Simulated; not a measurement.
A set of 12 reactions (ligand exchange), with CCSD(T)/CBS values in kJ/mol:

```tsv
reaction	ΔE
`OBC#CO` + CH₃OH → `COBO` + `C#CO`	-79.5
`O[CH2][SnH]([F])[Cl]` + HCl → `[F][SnH]([Cl])[Cl]` + CH₃OH	-103.3
`[NH2][SnH2][F]` + HCl → `[NH2][SnH2][Cl]` + H–F	-36.2
`BCC(C)=O` + `N=CF` → `BN=CF` + `CC(C)=O`	-104.1
`F[SiH](F)[GeH3]` + `N[SiH3]` → `[SiH3][NH][GeH3]` + `F[SiH2]F`	-5.8
`N[Si@H](F)S[Si@@H](N)O` + `CBO` → `CBO[SiH](N)F` + `N[SiH](O)S`	-27.4
`C=C[SiH2]S` + `BN` → `BN[SiH2]C=C` + H₂S	16.0
`CC[SiH](F)[SiH3]` + `[OH][GaH][Br]` → `[SiH3][O][GaH][Br]` + `CC[SiH2]F`	-105.6
`C[SiH2]C[S][AlH2]` + `C[SiH](S)Cl` → `C[SiH2]S[SiH](C)Cl` + `C[S][AlH2]`	-102.8
`C[SiH2][AlH][F]` + CH₃NH₂ → `C[NH][AlH][F]` + `C[SiH3]`	-99.5
`BCC[SiH3]` + `OC[AsH2]` → `B[AsH]CO` + `CC[SiH3]`	-29.3
`F[SiH](F)[GeH3]` + `[SH][GeH3]` → `F[SiH](F)[S][GeH3]` + GeH₄	-70.9
```

Calculated with an electronic-structure code (gas phase, PBE0-D4/def2-TZVP geometries, no zero-point term in ΔE). CBS: MP2 limit from def2 TZ/QZ plus the TZ coupled-cluster correction, frozen cores. This one scheme is used for every species. Functionals use def2-TZVPP. B3LYP here is the variant with VWN-RPA as its local correlation; programs differ in this. def2 core potentials past Kr. For As, Br, Ga, Ge, Sn outer-core shells are correlated without core-valence functions, which leaves a few kJ/mol of doubt a bond. Scalar relativity is left out up to krypton. Each species was taken in one conformer, which may not be the lowest.

Problem. Give the mean, mean absolute and largest difference (level minus CCSD(T)/CBS, kJ/mol) for: r2SCAN-D4, PBE0-D4, ωB97X-V, ωB97M-V, B2PLYP, PBE, r2SCAN, PBE0, B3LYP, CCSD/def2-TZVPP, CCSD(T)/def2-TZVPP, MP2/def2-QZVPP, HF/CBS(def2), CCSD/CBS(def2). (Estimate.)

Solution. The calculation gave: 
| level | mean | mean absolute | largest |
| --- | --- | --- | --- |
| r2SCAN-D4 | 2.6 | 5.6 | -11.7 |
| PBE0-D4 | 5.8 | 7.9 | 19.2 |
| ωB97X-V | 1.5 | 2.2 | 8.3 |
| ωB97M-V | 0.4 | 2.7 | 5.0 |
| B2PLYP | -1.4 | 3.5 | -11.1 |
| PBE | 9.9 | 12.7 | 30.3 |
| r2SCAN | 2.6 | 5.6 | -12.3 |
| PBE0 | 5.9 | 8.0 | 19.2 |
| B3LYP | 0.6 | 6.0 | -17.6 |
| CCSD/def2-TZVPP | -1.4 | 3.4 | -9.1 |
| CCSD(T)/def2-TZVPP | -0.2 | 2.1 | 4.8 |
| MP2/def2-QZVPP | -3.1 | 4.0 | -10.2 |
| HF/CBS(def2) | -11.4 | 12.7 | -39.9 |
| CCSD/CBS(def2) | -1.2 | 1.8 | -7.3 |

The largest T1 diagnostic in the set is 0.015, for `BN=CF` (customary mark 0.02).

CCSD(T)/CBS is a level of theory with its own doubt, and the functionals carry their triple-zeta basis error, so these figures describe this set and don't rank the functionals.

Wall-clock times of runs on species here (2 to 15 atoms): PBE0-D4/def2-TZVPP single point (45 runs), 0.15 to 7.5 s each on 2 to 4 threads, plus one NVIDIA H100 GPU for 3 of the runs; B97M-V/def2-TZVPP single point (36 runs), 0.45 to 17 s each on 2 to 4 threads; MP2/def2-QZVPP single point (31 runs), 3.9 to 48 s each on 2 to 4 threads, plus one NVIDIA H100 GPU for 3 of the runs; PBE0-D4/def2-TZVP vibrational analysis (36 runs), 1.2 s to 5 min each on 2 to 4 threads, plus one NVIDIA H100 GPU for one of the runs. They ran on various AMD EPYC, Arm Neoverse and Intel Xeon processors (where recorded). Some hosts and some GPUs were shared, so the times are rough. The program was a development build.
